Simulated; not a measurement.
Results of a calculation; reference values are marked as such.
Cm LXXVI, configuration [Ar] 3d3.

Level of theory: Dirac Kohn-Sham, PBE, spin-unpolarised, spherical densities, finite nucleus; open shells fill j = l - 1/2 first; Fermi nuclear charge, rms radius 5.8153 fm (a radial shooting solver on a logarithmic mesh with Libxc functionals).

Energy parts (hartree):
| part | energy |
|---|---|
| total | -24762.6095 |
| kinetic | 32406.7022 |
| electron-nucleus | -59489.1552 |
| Hartree | 2603.3450 |
| exchange-correlation | -283.5016 |

Orbitals (lengths in bohr, moments of r in powers of bohr):
\begin{tabular}{lrrrrrr}
orbital & occ. & eigenvalue (hartree) & <r> & <1/r> & <r^2> & <r^4> \\ \hline
1s1/2 & 2 & -4947.062 & 0.01281 & 132.4 & 0.0002318 & 1.559e-07 \\
2s1/2 & 2 & -1119.617 & 0.05260 & 34.02 & 0.003349 & 0.00002009 \\
2p1/2 & 2 & -1091.939 & 0.04229 & 33.98 & 0.002279 & 0.00001127 \\
2p3/2 & 4 & -915.7379 & 0.05288 & 24.10 & 0.003403 & 0.00002261 \\
3s1/2 & 2 & -430.0367 & 0.1320 & 12.97 & 0.02005 & 0.0006015 \\
3p1/2 & 2 & -418.8787 & 0.1229 & 12.88 & 0.01771 & 0.0004923 \\
3p3/2 & 4 & -373.0303 & 0.1395 & 10.20 & 0.02259 & 0.0007804 \\
3d3/2 & 3 & -357.7728 & 0.1188 & 10.06 & 0.01639 & 0.0004531 \\
3d5/2 & 0 & -348.2096 & 0.1237 & 9.541 & 0.01764 & 0.0005156 \\
\end{tabular}

The highest occupied level is 3d3/2 at -9735.5 eV. For comparison, the ionisation energy in NIST's Atomic Spectra Database is 9820 eV (theoretical). In exact Kohn-Sham theory the highest level is minus the ionisation energy, but local and semilocal functionals leave it too shallow, through self-interaction and a potential that decays too fast; potentials with the right tail come closer. The density falls to 0.001 e/bohr^3 at r = 0.46 bohr. The electron density at the nucleus is 8.601e+06 e/bohr^3.

Beside tabulated values, note that spin-unpolarised runs miss the spin-polarisation part of the exchange energy of open shells.

Timing: the calculation behind this took 0.06 s of wall time on one thread (processor not recorded).
